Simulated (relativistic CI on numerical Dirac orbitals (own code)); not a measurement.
**Rg⁺: q coefficients and field-shift factors**

Calculated at this level of theory: Dirac-Coulomb-Breit CI, orbitals from a KLI potential per configuration, valence Slater integrals scaled by 0.85, P86 correlation energy added to each configuration, derivatives by finite differences, QED left out (own radial code, finite nucleus).

Configurations in the expansion (outside the closed core [Rn] 5f14): 6d⁹7s, 6d⁸7s², 6d¹⁰, 6d⁹7p, 6d⁷7s²7p, 6d⁸7s7p, 6d⁹7d, 6d⁷7s²7d. Levels of other configurations are missing.

With x = (α/α₀)² − 1 an excitation energy changes as ω = ω₀ + qx; K = 2q/ω₀ is the relative enhancement. Terms are leading LS components, so labels can repeat. The field-shift factor is F = δν/δ⟨r²⟩ for the transition from the lowest level.

Lowest level 6d⁸7s² ³F4.

```
        Level  ω₀ (cm⁻¹)  q (cm⁻¹)  F (GHz/fm²)
   6d⁸7s² ¹D2     3326.0     18090         -122
    6d⁹7s ³D3    11700.0    142100         -965
   6d⁸7s² ³P0    14735.3     41880         -281
    6d⁹7s ³D2    17933.2    122000         -811
   6d⁸7s² ³F3    18227.3     11290         50.6
   6d⁸7s² ³P2    24392.3     23130        -29.7
   6d⁸7s² ³P1    28100.8     10710         54.5
   6d⁸7s² ¹G4    29913.1      9799         55.2
    6d⁹7s ³D1    31607.1    154500         -918
     6d¹⁰ ¹S0    34284.5    209100        -1370
    6d⁹7s ¹D2    35086.4    102400         -520
6d⁷7s²7p ⁵D°4    38014.0   -106700          236
 6d⁸7s7p ⁵D°4    40324.6     33590         -690
```

Correlation outside the listed configurations is missing or only estimated: errors of thousands of cm⁻¹ between configurations and terms are usual at this charge. Rates and lifetimes follow the computed energies and can be off by large factors. The fine structure of a lone outer electron comes out too small, for d and f at times inverted, and misplaced configurations move strength between like terms.

Task: Which transition from the lowest level has the largest |K|?

Result: 6d⁹7s ³D3 at 11700.0 cm⁻¹, K = 24.3.
